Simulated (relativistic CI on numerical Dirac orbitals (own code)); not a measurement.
**Level scheme of Lr⁷⁶⁺**

Calculated at this level of theory: Dirac-Coulomb-Breit CI, separate exchange-only KLI orbitals for each configuration, a model potential for QED, unscaled Slater integrals (own radial code, finite nucleus).

Configuration list (outside the closed core [Ne]): 3s2 3p6 3d9, 3s2 3p5 3d10, 3s 3p6 3d10, 3s2 3p6 3d8 4s, 3s2 3p6 3d8 4p, 3s2 3p4 3d10 4s, 3s2 3p6 3d8 4d, 3s2 3p5 3d9 4s, 3s2 3p6 3d8 4f, 3s2 3p4 3d10 4p, 3s2 3p6 3d7 4s2, 3s2 3p5 3d9 4p, 3s2 3p4 3d10 4d, 3s2 3p6 3d7 4s 4p, 3s 3p5 3d10 4s, 3s2 3p5 3d9 4d. Levels of other configurations are missing.

The lowest level is 3s2 3p6 3d9 2D_5/2, with 100 % of that term; Hund's rules for 3s2 3p6 3d9 give 2D with J = 5/2, in agreement.

```tsv
No.	Configuration	Term	J	E (eV)	%	Next component (%)	Landé g	Lifetime (s)
1	3s2 3p6 3d9	2D	5/2	0.00	100		1.176	
2	3s2 3p6 3d9	2D	3/2	322.60	100		0.773	3.61e-09
3	3s2 3p5 3d10	2P°	3/2	925.87	100		1.308	1.52e-13
4	3s2 3p5 3d10	2P°	1/2	2630.50	100		0.627	1.04e-14
5	3s 3p6 3d10	2S	1/2	3051.06	100		1.963	9.45e-15
6	3s2 3p6 3d8 4s	4F	9/2	3472.38	83	17 2G	1.272	8.89e-11
7	3s2 3p6 3d8 4s	2F	7/2	3477.58	61	21 4F	1.094	7.76e-12
8	3s2 3p6 3d8 4s	2D	5/2	3488.27	48	44 4P	1.335	2.35e-11
9	3s2 3p6 3d8 4s	2D	3/2	3491.03	49	36 2P	1.004	8.46e-12
10	3s2 3p6 3d8 4s	2S	1/2	3522.56	56	30 4P	1.994	5.77e-12
11	3s2 3p6 3d8 4p	4D°	7/2	3647.83	45	26 2F°	1.244	7.69e-12
12	3s2 3p6 3d8 4p	2G°	9/2	3649.76	41	25 4G°	1.123	1.02e-11
13	3s2 3p6 3d8 4p	2P°	3/2	3662.96	30	29 2D°	1.272	1.01e-11
14	3s2 3p6 3d8 4p	2F°	5/2	3664.01	39	30 2D°	1.067	1.01e-11
15	3s2 3p6 3d8 4p	2P°	1/2	3696.74	66	24 4D°	0.648	6.78e-12
16	3s2 3p6 3d8 4s	4F	7/2	3794.80	76	24 2F	1.191	1.93e-11
17	3s2 3p6 3d8 4s	4F	5/2	3796.44	63	36 2F	0.948	1.40e-11
18	3s2 3p6 3d8 4s	4P	5/2	3810.15	49	23 2F	1.286	1.55e-11
19	3s2 3p6 3d8 4s	4P	3/2	3811.69	28	26 2P	1.078	1.46e-11
20	3s2 3p6 3d8 4s	2G	9/2	3815.82	83	17 4F	1.125	1.60e-11
21	3s2 3p6 3d8 4s	2G	7/2	3817.43	82	16 2F	0.911	1.17e-11
22	3s2 3p6 3d8 4s	4P	3/2	3819.38	63	33 2P	1.538	1.38e-11
23	3s2 3p6 3d8 4s	2P	1/2	3822.78	67	33 4P	1.311	7.01e-12
24	3s2 3p6 3d8 4p	4G°	7/2	3969.72	54	19 2G°	0.997	2.14e-13
25	3s2 3p6 3d8 4p	4F°	5/2	3971.44	38	27 4D°	1.095	4.35e-14
26	3s2 3p6 3d8 4p	2D°	3/2	3984.87	26	23 4D°	1.176	1.07e-13
27	3s2 3p6 3d8 4p	2D°	5/2	3987.13	28	26 2F°	1.064	3.31e-14
28	3s2 3p6 3d8 4p	2H°	9/2	3989.94	61	29 2G°	0.976	1.03e-11
29	3s2 3p6 3d8 4p	4P°	1/2	3992.21	51	28 4D°	1.766	1.04e-11
30	3s2 3p6 3d8 4p	2F°	7/2	3994.52	53	33 2G°	1.066	1.98e-14
31	3s2 3p6 3d8 4p	4D°	3/2	3998.18	42	31 2P°	1.261	2.24e-14
32	3s2 3p6 3d8 4s	4F	3/2	4126.50	64	30 2D	0.547	2.85e-11
33	3s2 3p6 3d8 4s	2F	5/2	4128.57	37	29 2D	1.021	9.71e-12
34	3s2 3p6 3d8 4s	2S	1/2	4166.15	43	37 4P	1.971	8.18e-12
35	3s2 3p6 3d8 4p	4G°	11/2	4268.28	83	17 2H°	1.220	9.85e-14
36	3s2 3p6 3d8 4p	2D°	5/2	4271.92	57	21 2F°	1.124	1.64e-14
37	3s2 3p6 3d8 4p	4F°	9/2	4272.55	56	38 2G°	1.209	1.07e-13
38	3s2 3p6 3d8 4p	2F°	7/2	4272.62	52	32 4D°	1.191	1.94e-14
39	3s2 3p6 3d8 4p	2D°	5/2	4282.77	54	25 4P°	1.228	1.75e-14
40	3s2 3p6 3d8 4p	2P°	1/2	4288.15	59	24 2S°	1.002	1.12e-13
41	3s2 3p6 3d8 4p	2F°	7/2	4288.75	47	43 4D°	1.227	8.07e-14
42	3s2 3p6 3d8 4p	2P°	3/2	4289.73	51	26 2D°	1.200	1.27e-14
43	3s2 3p6 3d8 4p	4G°	5/2	4300.90	47	38 2F°	0.756	7.42e-14
44	3s2 3p6 3d8 4p	2D°	3/2	4309.09	42	30 4F°	0.811	1.25e-14
45	3s2 3p6 3d8 4p	2P°	3/2	4320.39	55	15 2D°	1.322	5.27e-14
46	3s2 3p6 3d8 4p	2P°	1/2	4342.61	56	32 4D°	0.646	2.52e-14
47	3s2 3p5 3d9 4s	4F°	9/2	4368.85	98	1 3s2 3p6 3d8 4p 4F°	1.307	2.91e-13
48	3s2 3p5 3d9 4s	2F°	7/2	4376.22	73	26 4F°	1.143	8.96e-15
49	3s2 3p5 3d9 4s	2D°	5/2	4388.67	48	39 4P°	1.335	2.35e-14
50	3s2 3p5 3d9 4s	2D°	3/2	4390.69	52	31 2P°	1.021	1.91e-14
51	3s2 3p5 3d9 4s	4D°	7/2	4412.12	72	24 2F°	1.330	3.00e-14
52	3s2 3p5 3d9 4s	2D°	5/2	4418.97	56	23 2F°	1.116	1.10e-14
53	3s2 3p5 3d9 4s	2P°	1/2	4431.66	78	11 4P°	0.811	1.07e-13
54	3s2 3p5 3d9 4s	2P°	3/2	4431.77	63	25 4P°	1.386	1.18e-14
55	3s2 3p6 3d8 4d	4P	5/2	4496.71	34	26 4D	1.323	1.60e-13
56	3s2 3p6 3d8 4d	4F	7/2	4502.73	27	26 4D	1.195	1.41e-13
57	3s2 3p6 3d8 4d	2H	11/2	4508.62	46	29 4H	1.074	8.36e-14
58	3s2 3p6 3d8 4d	2G	9/2	4509.72	29	28 4G	1.122	1.10e-13
59	3s2 3p6 3d8 4d	2D	3/2	4514.18	40	20 4D	1.068	1.56e-13
60	3s2 3p6 3d8 4d	2F	5/2	4516.22	34	18 2D	1.069	1.38e-13
61	3s2 3p6 3d8 4d	4P	1/2	4526.14	34	33 2P	1.515	1.05e-13
62	3s2 3p6 3d8 4d	2G	7/2	4526.87	41	28 2F	1.023	8.57e-14
63	3s2 3p5 3d9 4p	4D	7/2	4547.25	50	22 4F	1.281	1.92e-13
64	3s2 3p5 3d9 4p	2G	9/2	4550.10	41	28 4G	1.155	1.64e-13
65	3s2 3p6 3d8 4d	2D	3/2	4555.65	52	18 4F	0.866	1.12e-13
66	3s2 3p5 3d9 4p	2P	3/2	4566.98	26	22 2D	1.228	9.67e-14
67	3s2 3p5 3d9 4p	2F	5/2	4569.26	34	26 2D	1.064	9.09e-14
68	3s2 3p6 3d8 4p	4G°	9/2	4591.30	69	25 2G°	1.147	9.77e-14
69	3s2 3p5 3d9 4p	2F	7/2	4591.65	36	24 4F	1.141	7.24e-14
70	3s2 3p6 3d8 4p	4D°	5/2	4591.68	45	36 2F°	1.092	5.87e-14
```

Energies count from the lowest computed level; ° marks odd parity; lifetimes are radiative, by E1, M1, E2, M2 decay to levels of this space only.

The mean weight of the leading LS term, summed over parents, in these 70 levels is 55 %, and that of the leading jj configuration (from the same eigenvectors) 97 %, so jj coupling describes them better and the LS labels are nominal.

At this charge energies of transitions that change n are usually good to better than 1 %, and those within a shell (Δn = 0) to a few per cent.

LS names give the leading component of a level, which can be under half, so a name can repeat, a term be missing and a line seem to break the LS rules.

The run behind this took 0.5 s (wall time) on one thread (processor not recorded).
